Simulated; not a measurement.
Results of a calculation; reference values are marked as such.
Question: All-electron atom: Po in [Hg] 6p4 (the NIST ground configuration). Code: a radial shooting solver on a logarithmic mesh with Libxc functionals. Model: Dirac Kohn-Sham, PBE, spin-unpolarised, spherical densities, finite nucleus; open shells are shared between the two j in proportion to 2j + 1; Fermi nuclear charge, rms radius 5.5628 fm.

Spin-orbit splittings of the eigenvalues, e(l+1/2) - e(l-1/2), with zeta = 2 splitting/(2l+1) and mean radii in bohr:

shell  occ.  splitting (eV)  zeta (eV)  <r> j=l-1/2  <r> j=l+1/2
2p        6            2456       1637      0.05291      0.06208
3p        6           551.8      367.9       0.1587       0.1754
3d       10           116.5      46.62       0.1521       0.1571
4p        6           136.9      91.26       0.3704       0.4052
4d       10           25.55      10.22       0.4079       0.4189
4f       14           5.977      1.708       0.4261       0.4321
5p        6           27.12      18.08       0.8596       0.9470
5d       10               ?          ?        1.153        1.193
6p        4           2.419      1.612        2.543        2.954

Estimate the 5d splitting.

Answer: 3.439 eV (zeta = 1.376 eV).

Timing: the calculation behind this took 0.17 s (wall time) on one thread (processor not recorded).
